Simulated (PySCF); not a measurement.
Identify the unknown among the candidates.

All candidates are C7H11NSi2.

- Dipole: 5.54 D [PBE0/pcSseg-1]
- NMR, other nuclei: isotropic shieldings of nuclei other than C and H, by class: -25 (1 N), 368 (1 Si), 377 (1 Si) ppm [GIAO PBE0/pcSseg-1]
- 1H NMR: chemical shifts (computed TMS as zero) by class: 4.97 (1 H), 4.70 (1 H), 4.30 (1 H), 2.10 (3 H), 1.88 (1 H), 1.73 (1 H), 0.94 (1 H), 0.14 (1 H), 0.11 (1 H) ppm [GIAO PBE0/pcSseg-1]
- 13C NMR: chemical shifts (computed TMS as zero) by class: 127.3 (1 C), 116.2 (1 C), 84.4 (1 C), 21.3 (1 C), 9.7 (1 C), 5.9 (1 C), -8.9 (1 C) ppm [GIAO PBE0/pcSseg-1]
- Rotational structure: rotational constants A, B, C: 1.522, 0.521, 0.460 GHz [GFN2-xTB]

Electronic properties: PySCF, gas phase, density fitting. Levels stand in brackets. The structure is a single GFN2-xTB conformer in the gas phase; no vibrational or solvent corrections. GFN2-xTB frequencies show an imaginary mode (30i cm⁻¹), so this geometry is no minimum at that level. Each NMR value is the plain mean over a class of atoms that symmetry, rotation or inversion makes alike.

Question: Which candidate is it?
A. `CC#C[Si@@H]1C[SiH2][C@@H](C#N)C1`
B. `C1=C[C@H](n2cccc2)[SiH2][SiH2]1`
C. `[SiH3][C@@]1(c2ccccn2)C[SiH2]1`
D. `CC1=C[Si@H](CC#N)C=C[SiH2]1`

Answer: A. It is `CC#C[Si@@H]1C[SiH2][C@@H](C#N)C1`. Numbering: `[CH3:1][C:2]#[C:3][Si@@H:4]1[CH2:5][SiH2:6][C@@H:7]([C:8]#[N:9])[CH2:10]1`. Its formula, C7H11NSi2, gives 5 degrees of unsaturation: 1 ring and 4 π bonds in the structure found. 7 carbons fall into 7 classes; from least to most shielded: nitrile carbon [C8] (127.3 ppm), alkyne carbon [C2] (116.2 ppm), alkyne carbon [C3] (84.4 ppm), ring sp3 carbon bound to silicon [C10] (21.3 ppm), ring sp3 carbon bound to silicon [C7] (9.7 ppm), propargylic carbon [C1] (5.9 ppm), ring sp3 carbon bound to silicon [C5] (-8.9 ppm). Hydrogen classes from least to most shielded: 1 H on an SiH silicon, Si4 (4.97 ppm), 1 H on an SiH2 silicon, Si6 (4.70 ppm), 1 H on an SiH2 silicon, Si6 (4.30 ppm), 3 H on a propargylic carbon, C1 (2.10 ppm), 1 H on an sp3 carbon bound to silicon, C7 (1.88 ppm), 1 H on an sp3 carbon bound to silicon, C10 (1.73 ppm), 1 H on an sp3 carbon bound to silicon, C10 (0.94 ppm), 1 H on an sp3 carbon bound to silicon, C5 (0.14 ppm), 1 H on an sp3 carbon bound to silicon, C5 (0.11 ppm). The other shieldings belong to: -25 ppm, nitrile nitrogen [N9]; 368 ppm, SiH2 silicon [Si6]; 377 ppm, SiH silicon [Si4]. The optimised geometry has point group C1 and is an asymmetric top.

The others, at the same levels:
- `C1=C[C@H](n2cccc2)[SiH2][SiH2]1` fails: it has 5 carbon classes against 7; its computed 13C shifts are 164.2 (1 C), 134.4 (1 C), 121.5 (2 C), 115.2 (2 C), 58.4 (1 C) ppm, 1H shifts are 7.14 (1 H), 6.53 (1 H), 6.52 (2 H), 6.43 (2 H), 4.96 (1 H), 4.53 (1 H), 4.39 (1 H), 4.23 (1 H), 3.70 (1 H) ppm and rotational constant A is 2.429 GHz (against 1.522 GHz).
- `[SiH3][C@@]1(c2ccccn2)C[SiH2]1` fails: its computed 13C shifts are 173.7 (1 C), 152.5 (1 C), 142.5 (1 C), 123.2 (1 C), 118.5 (1 C), 17.9 (1 C), 8.8 (1 C) ppm, 1H shifts are 8.58 (1 H), 7.78 (1 H), 7.11 (1 H), 6.80 (1 H), 4.35 (3 H), 3.18 (1 H), 2.57 (1 H), 1.52 (1 H), 1.47 (1 H) ppm and rotational constant A is 1.641 GHz (against 1.522 GHz).
- `CC1=C[Si@H](CC#N)C=C[SiH2]1` fails: its computed 13C shifts are 166.7 (1 C), 155.0 (1 C), 154.1 (1 C), 142.9 (1 C), 122.4 (1 C), 33.2 (1 C), 2.3 (1 C) ppm, 1H shifts are 7.40 (1 H), 7.33 (1 H), 7.27 (1 H), 4.95 (1 H), 4.54 (1 H), 4.53 (1 H), 2.25 (3 H), 1.67 (1 H), 1.47 (1 H) ppm and smallest rotational constant is 0.485 GHz (against 0.460 GHz).

Each candidate is one conformer, not necessarily the lowest. The conformers computed, where there is a choice (atom-mapped SMILES and torsion angles):
- `[SiH3:1][C@@:2]1([c:3]2[cH:4][cH:5][cH:6][cH:7][n:8]2)[CH2:9][SiH2:10]1`: Si1–C2–C3–C4 168°
- `[CH3:1][C:2]1=[CH:3][Si@H:4]([CH2:5][C:6]#[N:7])[CH:8]=[CH:9][SiH2:10]1`: C3–Si4–C5–C6 66°

The conformers of `CC#C[Si@@H]1C[SiH2][C@@H](C#N)C1` and `C1=C[C@H](n2cccc2)[SiH2][SiH2]1` aren't listed.

Run times: 4 timed runs behind this (PBE0/pcSseg-1 NMR shielding; inputs of 21 atoms) took 61 s to 2.8 min of wall time each, on one thread of various AMD EPYC and Arm Neoverse processors. The hosts were shared, so the times are rough.
